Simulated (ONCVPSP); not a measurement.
# Tc: ONCV pseudisation with PBE, fully relativistic reference atom.

The input file (ONCVPSP 4.0.1):

```
# ATOM AND REFERENCE CONFIGURATION
# atsym  z   nc   nv     iexc    psfile
  Tc 43.00    8    2        4      upf
#
#   n    l    f
    1    0    2.00
    2    0    2.00
    2    1    6.00
    3    0    2.00
    3    1    6.00
    3    2   10.00
    4    0    2.00
    4    1    6.00
    4    2    5.50
    5    0    1.50
#
# PSEUDOPOTENTIAL AND OPTIMIZATION
# lmax
    2
#
#   l,   rc,      ep,       ncon, nbas, qcut
    0    2.50    0.00    4    7    2.70
    1    2.50    0.05    4    9    3.50
    2    1.75    0.00    3    7   10.60
#
# LOCAL POTENTIAL
# lloc, lpopt,  rc(5),   dvloc0
    2    5    1.75    0.00
#
# VANDERBILT-KLEINMAN-BYLANDER PROJECTORs
# l, nproj, debl
    0    2    1.90
    1    2    3.00
    2    0    1.40
#
# MODEL CORE CHARGE
# icmod, fcfact, rcfact
    2    0.20    0.75
#
# LOG DERIVATIVE ANALYSIS
# epsh1, epsh2, depsh
   -2.00    5.00    0.02
#
# OUTPUT GRID
# rlmax, drl
    6.00    0.01
#
# TEST CONFIGURATIONS
# ncnf
    4
# nvcnf
#   n    l    f
    2
    4    2    5.00
    5    0    2.00
#
    2
    4    2    5.00
    5    0    1.00
#
    2
    4    2    5.00
    5    0    0.00
#
    3
    4    2    5.00
    5    0    0.00
    5    1    1.00
#
```

Command:

```bash
oncvpspr.x < Tc.dat > Tc.out
```

The program printed (shortened: citation, most of the input echo, consistency checks and plot data are left out):

```
ONCVPSP  (Optimized Norm-Conservinng Vanderbilt PSeudopotential)
relativistic version 4.0.1

#   n    l    f        energy (Ha)
    1    0    2.00    -7.6646695D+02
    2    0    2.00    -1.0927410D+02
    2    1    6.00    -9.6410769D+01    -1.0075660D+02
    3    0    2.00    -1.8983843D+01
    3    1    6.00    -1.4984245D+01    -1.5710910D+01
    3    2   10.00    -9.0563987D+00    -9.1960675D+00
    4    0    2.00    -2.6369231D+00
    4    1    6.00    -1.5763282D+00    -1.6838751D+00
    4    2    5.50    -1.9894742D-01    -2.0895798D-01
    5    0    1.50    -1.6888475D-01

Reference configufation results
  iterations    28
  all-electron total energy (Ha)   -4.28629419D+03

Begin loop to  construct optimized pseudo wave functions
and semi-local pseudopoentials for all angular momenta

   Wellstate for l =  0  n =  7 kap= -1
     eigenvalue =   1.7311
     asymptotic potential =   2.2311
     half-point radius =  4.8035

Calculating optimized projector #   1

 for l=   0

    Fraction of norm inside rc  0.251488
    Optimizing pswf for qcut=   2.71 a_B^-1,  ecut=   3.66 Ha
    Residual kinetic energy error=  2.17D-04 Ha
 ERROR pspot:  first pseudo wave function has node,          program will stop
 ERROR pspot: try changing psp parameters for this l
```

The run stopped because the optimised pseudo-wave of the first projector has a node, so the radial equation cannot be inverted for a potential.

The run took about 0.56 s on one core of a shared server CPU.
